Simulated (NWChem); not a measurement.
|  | SMILES | formula | geometry optimised at |
|---|---|---|---|
| A | [Cl][Mg][Cl] | MgCl2 | PBE0/def2-SVP |
| B | [Cl][Mg][Br] | MgBrCl | PBE0/def2-SVP |
| C | [SeH][Cd][I] | CdHSeI | PBE0/def2-SVP |
| D | [Cl][Mg][I] | MgICl | PBE0/def2-SVP |

Rank by lowest singlet excitation energy, lowest first, as NWChem gives it at B3LYP/def2-SVPD, TDA; def2 core potentials past Kr. Flexible species stand in one conformer each, which need not be the lowest.

C (3.65 eV), D (4.49 eV), B (5.08 eV), A (5.49 eV)
